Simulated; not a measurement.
Reactions of `CC=C=C[SiH3]`.

Computed with an electronic-structure code on PBE0-D4/def2-TZVP structures; ΔE is electronic, products minus reactants. CCSD(T)/CBS is the MP2 limit (def2-TZVPP, def2-QZVPP) plus CCSD(T) − MP2 in def2-TZVPP, frozen cores. This one scheme is used for every species. DFT in def2-TZVPP. Triplets are unrestricted, without spin–orbit coupling. def2 core potentials past Kr. For I outer-core shells are correlated without core-valence functions, which leaves a few kJ/mol of doubt a bond. One conformer a species, not always the lowest.

```csv
reaction,HF/CBS(def2) (kJ/mol),r2SCAN-D4 (kJ/mol),PBE0-D4 (kJ/mol),ωB97X-V (kJ/mol),CCSD(T)/CBS(def2) (kJ/mol)
`CC=C=C[SiH3]` + H₂ → `C=C=CC` + SiH₄,-32,-6,-9,-13,-9
`CC=C=C[SiH3]` → `C=C=C[SiH3]` + `[CH2]` (triplet),296,419,441,452,442
`CC=C=C[SiH3]` + `CO[SiH](Cl)Cl` → `CO[SiH]([SiH3])Cl` + `CC=C=CCl`,204,186,177,185,190
`CC=C=C[SiH3]` → `C=CC1C[SiH2]1`,45,9,1,7,8
`CC=C=C[SiH3]` + HI → `[SiH3]C=C=CI` + CH₄,17,2,6,9,2
`CC=C=C[SiH3]` + NH₃ → `CC=C=CN` + SiH₄,68,68,66,66,75
`CC=C=C[SiH3]` + `OCS` → `OCS[SiH3]` + `C=C=CC`,-43,-54,-52,-49,-50
`CC=C=C[SiH3]` → `C#CC(C)[SiH3]`,29,41,38,28,21
`CC=C=C[SiH3]` → `[SiH3]C1=CCC1`,16,11,-6,-8,-1
`CC=C=C[SiH3]` + `C[CH2][Al]([OH])[F]` → `[OH][Al]([F])[CH2][SiH3]` + `CC=C=CC`,-21,-22,-22,-21,-22
```

Largest T1 diagnostic: 0.012, for `C=C=C[SiH3]`.

Wall-clock times of runs on species here (2 to 13 atoms): PBE0-D4/def2-TZVPP single point (22 runs), 0.05 to 4.3 s each; PBE0-D4/def2-TZVP vibrational analysis (20 runs), 0.15 s to 3.6 min each. They ran on 2 to 4 threads of various AMD EPYC, Arm Neoverse and Intel Xeon processors (where recorded). Some hosts were shared with other jobs. The program was a development build.
